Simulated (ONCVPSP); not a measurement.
# Tb (Z = 65): ONCV pseudisation with PBE, scalar-relativistic reference atom.

Tb, optimised norm-conserving Vanderbilt (ONCV), made with ONCVPSP 4.0.1 (PBE, scalar-relativistic). Core [Kr] 4d10, reference 4f9 5s2 5p6 5d0.5 6s1.5. Waves: 5s+6s: rc 2.15 bohr, ncon 4, nbas 8, qcut 4.8 1/bohr, 2 projectors; 5p: rc 2.20 bohr, ncon 3, nbas 7, qcut 6.4 1/bohr, 2 projectors, debl 2.9 Ha; 5d: rc 2.65 bohr, ncon 4, nbas 7, qcut 3.4 1/bohr, 2 projectors, debl 0.6 Ha; 4f: rc 1.50 bohr, ncon 4, nbas 8, qcut 10.8 1/bohr, 2 projectors, debl 0.4 Ha. Local part: polynomial inside 1.30 bohr (lpopt 5, dvloc0 4 Ha). Core correction: none.

All-electron outer shells of the reference configuration (PBE, scalar-relativistic, ld1.x):

| shell | level (eV) | outermost node (bohr) | outermost maximum (bohr) |
| --- | --- | --- | --- |
| 4d | -146.46 | 0.26 | 0.55 |
| 5s | -46.97 | 0.64 | 1.18 |
| 5p | -24.35 | 0.69 | 1.35 |
| 6s | -3.55 | 1.61 | 3.54 |
| 4f | -2.56 | – | 0.56 |
| 5d | -1.07 | 0.78 | 2.17 |

(1) Does this generation succeed?

Answers

(1) No. ONCVPSP 4.0.1 stopped with "sratom123: lschfb convergence ERROR n,l,iter= 4 3 4": the all-electron bound-state solver failed for one shell.

The ONCVPSP run behind this lasted 0.08 s of wall time on one thread (processor not recorded).
